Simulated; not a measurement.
Reactions of CH₈GeOSi, SMILES `O[SiH2][CH2][GeH3]`.

Isolated molecules relaxed with PBE0-D4/def2-TZVP; ΔE leaves out vibrations. CCSD(T)/CBS is the MP2 limit (def2-TZVPP, def2-QZVPP) plus CCSD(T) − MP2 in def2-TZVPP, frozen cores. This one scheme is used for every species. For Ge outer-core shells are correlated without core-valence functions, which leaves a few kJ/mol of doubt a bond. Scalar relativity is left out up to krypton. Each species was taken in one conformer, which may not be the lowest.

**Question.** Order these by ΔE at CCSD(T)/CBS, lowest first. (Best estimate.)
A. `O[SiH2][CH2][GeH3]` + `CN(C)[SiH3]` → `CN([SiH3])[SiH2]O` + `C[CH2][GeH3]`
B. `O[SiH2][CH2][GeH3]` + `[OH][GeH3]` → `O[SiH2][O][GeH3]` + `[CH3][GeH3]`
C. `O[SiH2][CH2][GeH3]` + HCl → `Cl[CH2][GeH3]` + silanol
D. `O[SiH2][CH2][GeH3]` + `CC#CS` → `CC#C[S][GeH3]` + `C[SiH2]O`
E. `O[SiH2][CH2][GeH3]` + H₂O → `O[CH2][GeH3]` + silanol

**Answer.** B (-29.1 kcal/mol), A (-20.8 kcal/mol), D (-13.5 kcal/mol), C (+20.7 kcal/mol), E (+30.6 kcal/mol).

Largest T1 diagnostic: 0.012, for `CC#CS`.

Wall-clock times of runs on species here: PBE0-D4/def2-TZVP vibrational analysis (13 runs), 0.8 s to 4.9 min each. They ran on 2 to 4 threads of various AMD EPYC, Arm Neoverse and Intel Xeon processors (where recorded). Some shared hosts; development build.
